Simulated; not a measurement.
Consider the formal exchange of groups at the Si–N bond: `BN([SiH2][SiH3])[SiH2]Cl` + `C=C[SiH](O)O` → `O[SiH](O)/C=C\[SiH2]Cl` + `BN[SiH2][SiH3]`.

Calculated with an electronic-structure code (gas phase, PBE0-D4/def2-TZVP geometries, no zero-point term in ΔE). CCSD(T)/CBS adds triple-zeta CCSD(T) − MP2 to the extrapolated MP2 energy (def2 sets, frozen cores). DFT in def2-TZVPP. One conformer a species, not always the lowest.

`BN([SiH2][SiH3])[SiH2]Cl`:

```xyz
15

B    -0.289    0.992   -1.675
N     0.311   -0.005   -0.877
Si    0.881    0.435    0.740
Si   -0.918    0.727    2.208
Si    0.447   -1.641   -1.437
Cl   -0.651   -2.874   -0.210
H    -0.365    2.113   -1.252
H    -0.713    0.720   -2.762
H     1.754   -0.678    1.206
H     1.699    1.670    0.637
H    -0.414    1.161    3.539
H    -1.835    1.769    1.675
H    -1.665   -0.548    2.359
H     1.849   -2.104   -1.344
H    -0.092   -1.737   -2.808
```

`C=C[SiH](O)O`:

```xyz
11

C     1.343   -1.142   -0.653
C     0.124   -0.655   -0.873
Si   -0.597    0.753    0.087
O     0.544    1.127    1.211
O    -2.048    0.354    0.750
H     1.745   -1.975   -1.223
H     1.988   -0.721    0.112
H    -0.481   -1.113   -1.655
H    -0.923    1.932   -0.749
H     0.392    1.906    1.749
H    -2.088   -0.467    1.244
```

`O[SiH](O)/C=C\[SiH2]Cl`:

```xyz
14

O    -2.540   -1.425    0.307
Si   -1.408   -0.317    0.723
O    -1.203    0.869   -0.405
C     0.293   -1.035    0.816
C     1.356   -0.507    0.197
Si    1.455    1.045   -0.854
Cl    3.492    1.251   -1.223
H    -2.367   -1.973   -0.460
H    -1.917    0.246    1.994
H    -1.826    1.594   -0.457
H     0.442   -1.945    1.399
H     2.317   -1.012    0.303
H     0.837    0.923   -2.190
H     1.069    2.287   -0.151
```

`BN[SiH2][SiH3]`:

Z-matrix (Å, degrees):
```
Si
N 1 1.751
Si 1 2.344 2 111.0
H 1 1.490 2 109.6 3 120.2
H 1 1.483 2 107.1 3 -121.4
B 2 1.399 1 126.8 3 114.5
H 2 1.011 1 116.5 3 -63.9
H 3 1.488 1 110.6 2 -63.2
H 3 1.488 1 110.5 2 176.0
H 3 1.490 1 109.9 2 56.4
H 6 1.198 2 119.0 1 1.3
H 6 1.198 2 119.6 1 -178.7
```

**Question.** Is it downhill or uphill in electronic energy at CCSD(T)/CBS, and by how much? (Best estimate.)

**Answer.** The calculation gave: Uphill: ΔE = +0.57 eV.

**Question.** What do these levels give: PBE0-D4, ωB97M-V, B2PLYP, PBE, PBE0, CCSD(T)/def2-TZVPP, HF/def2-QZVPP, MP2/def2-QZVPP, SCS-MP2/def2-QZVPP, HF/CBS(def2), MP2/CBS(def2), CCSD/CBS(def2)? (Best estimate.)

**Answer.** The program gave: PBE0-D4 0.49, ωB97M-V 0.53, B2PLYP 0.53, PBE 0.40, PBE0 0.45, CCSD(T)/def2-TZVPP 0.57, HF/def2-QZVPP 0.63, MP2/def2-QZVPP 0.60, SCS-MP2/def2-QZVPP 0.60, HF/CBS(def2) 0.64, MP2/CBS(def2) 0.60, CCSD/CBS(def2) 0.58 eV.

Largest T1 diagnostic among the species: 0.013.

The D4 term adds +0.06 eV with B3LYP and +0.03 eV with PBE0; it sums over pairs of atoms, weighted by their polarisabilities, and B3LYP, whose exchange is more repulsive, gets the larger term. From PBE to PBE0 (25 % exact exchange), in def2-TZVPP and without D4, ΔE moves by +0.05 eV.

B3LYP here is the variant with VWN-RPA as its local correlation; programs differ in this.

Wall times of runs on species here (11 to 15 atoms): PBE0-D4/def2-TZVPP single point (4 runs), 2.5 to 6.5 s each on 2 to 4 threads, plus one NVIDIA H100 GPU for 2 of the runs; B97M-V/def2-TZVPP single point (2 runs), 7.5 s each on 4 threads; wB97M-V/def2-TZVPP single point (4 runs), 4.1 to 11 s each on 2 to 4 threads, plus one NVIDIA H100 GPU for 2 of the runs; PBE0-D4/def2-TZVP relaxation (4 runs), 29 to 71 s each on 2 to 4 threads, plus one NVIDIA H100 GPU for 2 of the runs; CCSD(T)/def2-TZVPP single point (4 runs), 12 s to 2.3 min each on 2 to 4 threads, plus one NVIDIA H100 GPU for 2 of the runs; PBE0-D4/def2-TZVP vibrational analysis (2 runs), 2 to 2.1 min each on 4 threads. They ran on AMD EPYC 7R13 or Arm Neoverse V2. The hosts and some GPUs were shared, and the program was a development build.
